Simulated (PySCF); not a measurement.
**Vertical excitation energies**

Species: CoH(CO)4, C4HCoO4 (singlet state).
Bonds: Co1–C3, Co1–C5, Co1–C7, Co1–C9, C3–O4, C5–O6, C7–O8, C9–O10. Hydrogens: H2 on Co1.

The calculation used TDDFT B3LYP/def2-SVPD, vertical, gas phase, core orbitals frozen in the response in PySCF. Geometry: PBE0-D3(BJ)/def2-SVP; no solvent, vibrations or thermal averaging.

| state | E (eV) | E (kJ/mol) | λ (nm) | f | main configurations (H = HOMO, L = LUMO) |
| --- | --- | --- | --- | --- | --- |
| S1 | 4.10 | 396 | 302.3 | 0.0010 | H→L (93%) |
| S2 | 4.14 | 400 | 299.2 | 0.0009 | H-1→L (92%) |
| S3 | 4.42 | 427 | 280.4 | 0.0000 | H→L+1/L+2 (≥58%), H-1→L+1/L+2 (≥28%) |
| S4 | 4.63 | 447 | 267.6 | 0.0017 | H→L+1/L+2 (≥55%), H-1→L+1/L+2 (≥30%) |
| S5 | 4.64 | 447 | 267.5 | 0.0013 | H-1→L+1/L+2 (≥56%), H→L+1/L+2 (≥30%) |
| S6 | 4.80 | 463 | 258.4 | 0.0011 | H→L+3 (60%), H-1→L+4 (37%) |
| S7 | 4.83 | 466 | 256.8 | 0.036 | H-1→L+1/L+2 (≥51%), H→L+1/L+2 (≥24%) |
| S8 | 5.04 | 486 | 246.2 | 0.035 | H-1→L+4 (41%), H→L+3 (22%), H-2→L (16%) |
| S9 | 5.04 | 486 | 246.1 | 0.035 | H-1→L+3 (31%), H→L+4 (28%), H-3→L (14%) |
| S10 | 5.11 | 493 | 242.7 | 0.011 | H-2→L (66%), H-1→L+4 (8%) |
| S11 | 5.12 | 494 | 242.3 | 0.0089 | H-3→L (69%), H→L+5 (8%) |
| S12 | 5.50 | 531 | 225.4 | 0.0003 | H→L+6 (68%), H-1→L+7 (23%) |
| S13 | 5.54 | 534 | 223.9 | 0.0000 | H→L+4 (35%), H-1→L+3 (33%) |
| S14 | 5.59 | 539 | 222.0 | 0.0003 | H→L+7 (42%), H-1→L+6 (38%) |
| S15 | 5.59 | 540 | 221.7 | 0.0004 | H-1→L+7 (59%), H→L+6 (20%) |

Triplets (Tamm–Dancoff): T1 3.49 eV, H→L (94%); T2 3.53 eV, H-1→L (94%); T3 3.91 eV, H→L+4 (30%), H-1→L+3 (26%), H→L+1/L+2 (≥13%).

The lowest singlet lies at 4.10 eV (302 nm, ultraviolet) and is very weak; its leading configuration is HOMO→LUMO (93%). The strongest level in the table is S8/S9 at 5.04 eV (246 nm, f = 0.070 summed). S4/S5, S8/S9, S10/S11 and S14/S15 lie within about 0.01 eV of each other in each set. For S1 the Löwdin share of cobalt is 58% in HOMO and 39% in LUMO. Of the 15 states listed, 4 reach f = 0.01 and 5 stay under 0.0005. Orbital energies (eV): HOMO-3 -9.13, HOMO-2 -9.12, HOMO-1 -7.54, HOMO -7.49, LUMO -1.46, LUMO+1 -1.36, LUMO+2 -1.36. Weighted by f, the mean energy of these states is 4.97 eV. Orbitals of the list HOMO-3 to LUMO+2 that lie within 0.01 eV of each other are written together with a slash and their weights summed (≥ marks a lower bound); for degenerate orbitals outside that list single weights are arbitrary. Singlets were solved by full linear response, triplets in the Tamm–Dancoff approximation.

Time: 2.8 min wall, 2.3 min CPU (grids of density and orbitals included); peak memory 0.95 GiB. Hardware: one thread of an Intel Xeon at 2.50 GHz, shared host with 64 logical CPUs at a one-minute load of 58.
